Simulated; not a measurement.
Reactions of CH₅BO₂Si, SMILES `O=CBO[SiH3]`.

Computed with an electronic-structure code on PBE0-D4/def2-TZVP structures; ΔE is electronic, products minus reactants. CCSD(T)/CBS is the MP2 limit (def2-TZVPP, def2-QZVPP) plus CCSD(T) − MP2 in def2-TZVPP, frozen cores. This one scheme is used for every species. Functionals use def2-TZVPP. B3LYP here is the variant with VWN-RPA as its local correlation; programs differ in this. Elements past krypton have def2 core potentials. For Te outer-core shells are correlated without core-valence functions, which leaves a few kJ/mol of doubt a bond. One conformer a species, not always the lowest.

| reaction | r2SCAN-D4 (kJ/mol) | B3LYP-D4 (kJ/mol) | CCSD/CBS(def2) (kJ/mol) | B2PLYP (kJ/mol) | CCSD(T)/CBS(def2) (kJ/mol) |
| --- | --- | --- | --- | --- | --- |
| `O=CBO[SiH3]` + `F[SiH2][SiH3]` → `O=CBF` + `[SiH3]O[SiH2][SiH3]` | 33 | 30 | 30 | 31 | 32 |
| `O=CBO[SiH3]` + `P[TeH]` → `O=CB[TeH]` + `[SiH3]OP` | 109 | 112 | 112 | 110 | 111 |
| `O=CBO[SiH3]` + `C#CCO` → `C#CCOC=O` + `BO[SiH3]` | -51 | -45 | -36 | -47 | -37 |
| `O=CBO[SiH3]` + `O[SiH3]` → `[SiH3]OBO[SiH3]` + `C=O` | -144 | -146 | -145 | -146 | -142 |
| `O=CBO[SiH3]` + `CBO` → `CBOC=O` + `BO[SiH3]` | -8 | -4 | 2 | -6 | 3 |

Largest T1 diagnostic: 0.017, for `O=CB[TeH]`.

Wall-clock times of runs on species here (4 to 12 atoms): PBE0-D4/def2-TZVPP single point (15 runs), 0.35 to 5.5 s each; PBE0-D4/def2-TZVP vibrational analysis (14 runs), 4 s to 3 min each. They ran on 2 to 4 threads of various AMD EPYC, Arm Neoverse and Intel Xeon processors (where recorded). Some hosts were shared with other jobs. The program was a development build.
